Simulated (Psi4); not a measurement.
F2IIn (SMILES [F][In]([F])[I]), singlet, geometry from GFN2-xTB (such geometries of metal compounds can be far from the true shape) (core potentials on I, In).

The Psi4 input:
```
memory 2 GB

molecule mol {
0 1
In   -0.771411    0.457163   -0.497981
F    -2.521217   -0.404085   -0.736957
F    -0.598208    2.252758   -1.276774
I     1.242905   -0.736586    0.802352
}

set {
  basis def2-sv(p)
  reference rks
}

energy('pbe')
print_variables()
```

Q: What does this run give for the number of basis functions, dipole moment, total energy, nuclear repulsion energy?

A: 
```json
{
 "number_of_basis_functions": "80",
 "dipole_moment": "1.91 D",
 "total_energy": "-687.2594 Eh",
 "nuclear_repulsion_energy": "276.7886 Eh"
}
```
